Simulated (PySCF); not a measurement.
Work out the structure from these simulated measurements.

Formula: C5H7F3P2.

| Item | Value |
| --- | --- |
| NMR, other nuclei | isotropic shieldings of nuclei other than C and H, by class: 246 (3 F), 364 (1 P), 503 (1 P) ppm [GIAO PBE0/pcSseg-1] |
| Dipole | 2.72 D [PBE0/pcSseg-1] |
| Rotational structure | rotational constants A, B, C: 0.945, 0.771, 0.484 GHz [GFN2-xTB] |
| 13C NMR | chemical shifts (computed TMS as zero) by class: 139.5 (1 C), 115.1 (1 C), 78.5 (1 C), 14.0 (1 C), 6.0 (1 C) ppm [GIAO PBE0/pcSseg-1] |
| 1H NMR | chemical shifts (computed TMS as zero) by class: 2.86 (2 H), 2.25 (3 H), 1.85 (2 H) ppm [GIAO PBE0/pcSseg-1] |

The electronic properties come from PySCF, for the isolated species, density fitting. Levels stand in brackets. The structure is a single GFN2-xTB conformer in the gas phase; no vibrational or solvent corrections. NMR classes are plain means over equivalent atoms (diastereotopic ones count apart unless rotation or inversion swaps them), as if these changed places fast.

Task: Propose a structure and show how it fits.

Result: Numbering: `[CH3:1][C:2]#[C:3][P:4]([CH2:5][PH2:6])[C:7]([F:8])([F:9])[F:10]`. 5 carbons fall into 5 classes; from least to most shielded: CF3 carbon [C7] (139.5 ppm), alkyne carbon [C2] (115.1 ppm), alkyne carbon [C3] (78.5 ppm), sp3 carbon bound to phosphorus [C5] (14.0 ppm), propargylic carbon [C1] (6.0 ppm). Hydrogen classes from least to most shielded: 2 H on a phosphine phosphorus, P6 (2.86 ppm), 3 H on a propargylic carbon, C1 (2.25 ppm), 2 H on an sp3 carbon bound to phosphorus, C5 (1.85 ppm, a mean of values up to 0.6 ppm apart in this geometry). The other shieldings belong to: 246 ppm, fluorine of a CF3 group [F8/F9/F10]; 364 ppm, phosphine phosphorus [P4]; 503 ppm, phosphine phosphorus [P6]. The optimised geometry has point group C1 and is an asymmetric top. Structure: `PCP(C#CC)C(F)(F)F`. Computed isomers that give other values at the same levels: `C#CP(CP)CC(F)(F)F` (13C chemical shifts (computed TMS as zero) by class: 135.1 (1 C), 103.4 (1 C), 89.2 (1 C), 44.9 (1 C), 19.4 (1 C) ppm). The assignments are read from this structure; whether some other isomer fits the data as well wasn't checked.

The values belong to the conformer `[CH3:1][C:2]#[C:3][P:4]([CH2:5][PH2:6])[C:7]([F:8])([F:9])[F:10]`: C3–P4–C5–P6 -80°, C3–P4–C7–F8 -50°, H–P6–C5–P4 46°, H–P6–C5–P4 -46°.

Run times: of two timed runs behind this (PBE0/pcSseg-1 NMR shielding; inputs of 17 atoms), the shorter took 35 s of wall time and the longer 42 s, on one thread of Arm Neoverse V1 or Arm Neoverse V2. The hosts were shared with other jobs, which can slow a run.
